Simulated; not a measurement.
Task: Species: the polonium ion Po43+. Configuration: [Kr] 4d3 5s2 (not the ground configuration). Calculated with a radial shooting solver on a logarithmic mesh with Libxc functionals: scalar-relativistic Kohn-Sham, PBE, spin-polarised, spherical densities, finite nucleus; open shells are filled with parallel spins first (spin-orbit coupling, left out, can overturn this in heavy ions); Fermi nuclear charge, rms radius 5.5628 fm. Some entries of the table are withheld. Estimate them.

orbital  occ.  eigenvalue (Ry)  r(max) (bohr)  <r^2> (bohr^2)
1s up       1        -7002.762       0.009481       0.0003357
1s down     1        -7002.757       0.009481       0.0003357
2s up       1        -1389.112        0.05526        0.005071
2s down     1        -1388.814        0.05525        0.005070
2p up       3        -1207.823        0.04622        0.004354
2p down     3        -1207.575        0.04622        0.004353
3s up       1        -448.2999         0.1551         0.03193
3s down     1        -448.1533         0.1552         0.03191
3p up       3        -396.4276         0.1555         0.03304
3p down     3        -396.2631         0.1555         0.03300
3d up       5        -346.3062         0.1265         0.02713
3d down     5        -346.0570         0.1265         0.02712
4s up       1              (1)         0.3326             (2)
4s down     1              (3)         0.3325             (4)
4p up       3        -181.9696         0.3457          0.1406
4p down     3        -181.2297         0.3457          0.1408
4d up       3        -162.1910         0.3400          0.1407
4d down     0        -161.4528         0.3400          0.1410
5s up       1        -112.4239         0.6019          0.3859
5s down     1        -112.1598         0.6029          0.3873

Result: 
(1) 4s up eigenvalue (Ry): -200.9568
(2) 4s up <r^2> (bohr^2): 0.1294
(3) 4s down eigenvalue (Ry): -200.2007
(4) 4s down <r^2> (bohr^2): 0.1295

The run behind this took 0.25 s (wall time) on one thread (processor not recorded).
